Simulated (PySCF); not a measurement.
H$_{4}$GeMgS (SMILES [SH][Mg][GeH3]), singlet, at a GFN2-xTB geometry (such geometries of metal compounds can be far from the true shape); M062X/6-31G, C-PCM(water) (PySCF).

PySCF was given this input:
```python
from pyscf import gto, scf, dft, solvent

mol = gto.Mole()
mol.atom = '''
    Mg    0.73437602    0.76358865   -0.22909566
    S     0.44593291    1.10957467   -2.50113933
    H     1.54039418    1.78045809   -2.82599397
    Ge   -0.46315349   -0.77697988    1.27360256
    H    -0.66304540   -2.14311878    0.62296507
    H    -0.07770838   -1.24655600    2.66656476
    H    -1.92616779   -0.44368549    1.54855943
'''
mol.basis = '6-31g'
mol.verbose = 4
mol.build()

mf = dft.RKS(mol)
mf.xc = 'm062x'
mf = mf.PCM()
mf.with_solvent.method = 'C-PCM'
mf.with_solvent.eps = 78.3553
mf.kernel()
```

Question: What does PySCF print? Leave out banner, timings and long lists.

Answer: 
```
PySCF version 2.14.0

[INPUT] verbose = 4
[INPUT] num. atoms = 7
[INPUT] num. electrons = 64
[INPUT] charge = 0
[INPUT] spin (= nelec alpha-beta = 2S) = 0
[INPUT] symmetry False subgroup None
[INPUT] Mole.unit = angstrom
[INPUT] Symbol           X                Y                Z      unit          X                Y                Z       unit  Magmom
[...]
nuclear repulsion = 245.781555213636
number of shells = 33
number of NR pGTOs = 198
number of NR cGTOs = 61
basis = 6-31g
ecp = {}

******** <class 'pyscf.solvent._attach_solvent.PCMRKS'> ********
method = PCMRKS
initial guess = minao
damping factor = 0
level_shift factor = 0
DIIS = <class 'pyscf.scf.diis.CDIIS'>
diis_start_cycle = 1
diis_space = 8
diis_damp = 0
SCF conv_tol = 1e-09
SCF conv_tol_grad = None
SCF max_cycles = 50
direct_scf = True
direct_scf_tol = 1e-13
XC library pyscf.dft.libxc version 7.1.2
    S. Lehtola, C. Steigemann, M. J. T. Oliveira, and M. A. L. Marques,  SoftwareX 7, 1–5 (2018)
XC functionals = m062x
    Y. Zhao and D. G. Truhlar,  Theor. Chem. Acc. 120, 215 (2008)
    Y. Zhao and D. G. Truhlar,  Theor. Chem. Acc. 120, 215 (2008)
radial grids:
    Treutler-Ahlrichs [JCP 102, 346 (1995); DOI:10.1063/1.469408] (M4) radial grids

becke partition: Becke, JCP 88, 2547 (1988); DOI:10.1063/1.454033
pruning grids: <function nwchem_prune>
grids dens level: 3
symmetrized grids: False
atomic radii adjust function: <function treutler_atomic_radii_adjust>
small_rho_cutoff = 0
******** <class 'pyscf.solvent.pcm.PCM'> (In testing) ********

WARN: PCM is an experimental feature. It is still in testing.
Features and APIs may be changed in the future.

lebedev_order = 29 (302 grids per sphere)
eps = 78.3553
frozen = False
Set gradient conv threshold to 3.16228e-05
Initial guess from minao.
tot grids = 97336
PCM E_diel = -0.00167547754257314
Solvent Energy = -0.00167547754257314
init E= -2676.64523212508
[...]
PCM E_diel = -0.0451004367405577
Solvent Energy = -0.0451004367405577
cycle= 1 E= -2677.22889908114  delta_E= -0.584  |g|= 0.272  |ddm|= 2.37
[...]
PCM E_diel = -0.0347133993415524
Solvent Energy = -0.0347133993415524
cycle= 2 E= -2677.2475486098  delta_E= -0.0186  |g|= 0.193  |ddm|= 0.764
[...]
PCM E_diel = -0.0406585047575363
Solvent Energy = -0.0406585047575363
cycle= 3 E= -2677.25935700792  delta_E= -0.0118  |g|= 0.015  |ddm|= 0.293
[...]
PCM E_diel = -0.0417053092237764
Solvent Energy = -0.0417053092237764
cycle= 4 E= -2677.25958687663  delta_E= -0.00023  |g|= 0.00469  |ddm|= 0.0531
[...]
PCM E_diel = -0.0422856469840807
Solvent Energy = -0.0422856469840807
cycle= 5 E= -2677.25961217101  delta_E= -2.53e-05  |g|= 0.00203  |ddm|= 0.0164
[...]
PCM E_diel = -0.0424796034216515
Solvent Energy = -0.0424796034216515
cycle= 6 E= -2677.2596153403  delta_E= -3.17e-06  |g|= 0.000528  |ddm|= 0.0059
[...]
PCM E_diel = -0.0425565818437398
Solvent Energy = -0.0425565818437398
cycle= 7 E= -2677.25961558983  delta_E= -2.5e-07  |g|= 0.000119  |ddm|= 0.00219
[...]
PCM E_diel = -0.0425618050175923
Solvent Energy = -0.0425618050175923
cycle= 8 E= -2677.25961559619  delta_E= -6.36e-09  |g|= 1.48e-05  |ddm|= 0.000288
[...]
PCM E_diel = -0.0425628135223012
Solvent Energy = -0.0425628135223012
cycle= 9 E= -2677.25961559641  delta_E= -2.2e-10  |g|= 1.96e-06  |ddm|= 6.62e-05
[...]
PCM E_diel = -0.042562862831494
Solvent Energy = -0.042562862831494
Extra cycle  E= -2677.25961559642  delta_E= -7.73e-12  |g|= 8.01e-07  |ddm|= 7.66e-06
converged SCF energy = -2677.25961559642
```
